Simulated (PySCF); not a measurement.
These compounds are isomers of formula C7H12O.

A. `CCC1=CCCCO1`
B. SMILES C[C@@H](C=O)C1CCC1
C. SMILES CO[C@H]1C=CCCC1

Spectrum 1. 1H NMR (500 MHz, computed): δ 9.54 (d, 1H), 2.27 (m, 1H), 2.22 (m, 1H), 2.04 (m, 1H), 1.92 (m, 1H), 1.90 (m, 1H), 1.89 (m, 1H), 1.86 (m, 1H), 1.81 (m, 1H), 1.01 (d, 3H). 13C{1H} NMR (computed): δ 209.2 (CH), 60.1 (CH), 35.1 (CH), 27.1 (CH2), 25.6 (CH2), 16.7 (CH2), 13.1 (CH3).

Spectrum 2. 1H NMR (500 MHz, computed): δ 6.03 (m, 1H), 5.97 (m, 1H), 3.91 (m, 1H), 3.57 (s, 3H), 2.24 (m, 1H), 2.19 (m, 1H), 2.02 (m, 1H), 1.81 (m, 1H), 1.50 (m, 1H), 1.17 (m, 1H). 13C{1H} NMR (computed): δ 140.4 (CH), 135.2 (CH), 81.4 (CH), 58.4 (CH3), 30.4 (CH2), 29.5 (CH2), 24.4 (CH2).

Spectrum 3. 1H NMR (500 MHz, computed): δ 4.74 (t, 1H), 4.13 (m, 2H), 2.11 (m, 2H), 2.03 (q, 2H), 1.64 (m, 2H), 1.11 (t, 3H). 13C{1H} NMR (computed): δ 165.5 (C), 99.4 (CH), 68.9 (CH2), 33.9 (CH2), 25.7 (CH2), 25.1 (CH2), 16.4 (CH3).

- σ from GIAO-PBE0/pcSseg-1
- GFN2-xTB geometry
- code: PySCF 2.14.0 with density-fitted response routines
- one averaged value for each set of equivalent atoms, one conformer, gas phase, non-relativistic Hamiltonian

δ = σ(ref) − σ, references computed at the same level: 1H, 13C vs TMS. Where no couplings were computed, multiplicities follow the n + 1 count of equivalent neighbours, and m marks all less simple cases (inequivalent or close neighbours, rings, F or P nearby). Shifts are as computed. Against solution values, carbons near 30 ppm lie about +3 ppm off and those near 130 ppm about +5 ppm. Of 1211 compounds with measured shifts, 218 miss one by over three times the rms of a fit or turn the order of signals round; such compounds aren't used in these exercises.

**Question.** Which spectrum belongs to which compound?

**Answer.** 1–B, 2–C, 3–A.

- Spectrum 1 (B): 7 13C signals; δC 209.2 is an aldehyde carbonyl carbon; δC 35.1 is an sp3 CH in a ring.
- Spectrum 2 (C): 7 13C signals; δC 140.4 is an alkene CH; δC 135.2 is an alkene CH.
- Spectrum 3 (A): 7 13C signals; δC 165.5 is an alkene carbon bearing oxygen; δC 99.4 is a β carbon of an enol-ether or enamine type C=C.

Time and hardware: 3 timed runs behind this (PBE0/pcSseg-1 NMR shielding; inputs of 20 atoms) took 30 to 53 s of wall time each, on one thread (processor not recorded).
